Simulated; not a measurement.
All-electron atom: a nucleus of charge 114.75 with 115 electrons in [Rn] 5f14 6d10 7s2 7p3.

Method: scalar-relativistic Kohn-Sham, SCAN, spin-unpolarised, spherical densities, finite nucleus; meta-GGA in the generalised Kohn-Sham scheme; Fermi nuclear charge, rms radius 6.1 fm (estimated from 0.836 A^(1/3) + 0.57 fm); computed with a radial shooting solver on a logarithmic mesh with Libxc functionals.

Energy parts (eV):
| part | energy |
|---|---|
| total | -1364188.89 |
| kinetic | 1847390.46 |
| electron-nucleus | -3673031.50 |
| Hartree | 480940.27 |
| exchange-correlation | -19488.13 |

Orbitals (lengths in bohr, moments of r in powers of bohr):
\begin{tabular}{lrrrr}
orbital & occ. & eigenvalue (eV) & <1/r> & <r^4> \\ \hline
1s & 2 & -205777.2 & 200.0 & 5.297e-08 \\
2s & 2 & -42470.94 & 47.22 & 6.318e-06 \\
2p & 6 & -31302.85 & 32.47 & 8.141e-06 \\
3s & 2 & -11475.19 & 16.68 & 0.0002265 \\
3p & 6 & -8501.387 & 12.73 & 0.0003525 \\
3d & 10 & -6785.652 & 11.38 & 0.0002883 \\
4s & 2 & -3332.077 & 7.257 & 0.004212 \\
4p & 6 & -2370.320 & 5.810 & 0.007083 \\
4d & 10 & -1715.575 & 5.175 & 0.008671 \\
4f & 14 & -1121.812 & 4.801 & 0.007775 \\
5s & 2 & -888.6035 & 3.435 & 0.06007 \\
5p & 6 & -568.0467 & 2.784 & 0.1114 \\
5d & 10 & -326.5717 & 2.387 & 0.1874 \\
6s & 2 & -170.3975 & 1.585 & 0.9887 \\
5f & 14 & -107.4314 & 1.963 & 0.4119 \\
6p & 6 & -82.3471 & 1.211 & 2.491 \\
6d & 10 & -19.1570 & 0.8686 & 10.69 \\
7s & 2 & -16.1918 & 0.6079 & 39.60 \\
7p & 3 & -2.8206 & 0.3724 & 305.5 \\
\end{tabular}

The highest occupied level is 7p at -2.821 eV. The density falls to 0.001 e/bohr^3 at r = 5.01 bohr. The electron density at the nucleus is 5.253e+07 e/bohr^3 (large components only).

The run behind this took 0.24 s of wall time on one thread (processor not recorded).
